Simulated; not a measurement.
The numbers below are computed, except where a source is named.
Initial-state core-level shifts of the thorium ion Th3+ when its valence configuration changes from [Rn] 5f1. Code: a radial shooting solver on a logarithmic mesh with Libxc functionals. Model: Dirac Kohn-Sham, LDA (Slater exchange, Perdew-Wang correlation), spin-unpolarised, spherical densities, point nucleus; open shells fill j = l - 1/2 first. Shifts are changes of the shell-averaged eigenvalues in eV (positive: less bound).

\begin{tabular}{lrrrr}
valence & 1s & 2p & 6s & 6p \\ \hline
6d1 & -4.461 & -4.695 & -2.972 & -2.321 \\
5f0.5 6d0.5 & -2.172 & -2.285 & -1.467 & -1.149 \\
7s1 & -6.510 & -6.843 & -4.847 & -4.011 \\
7p1 & -7.346 & -7.687 & -5.637 & -4.747 \\
5f0.5 7p0.5 & -3.586 & -3.748 & -2.792 & -2.359 \\
\end{tabular}

Time and hardware: 6 timed runs behind this needed 0.25 to 0.3 s of wall time each (median 0.27 s), on one thread (processor not recorded).
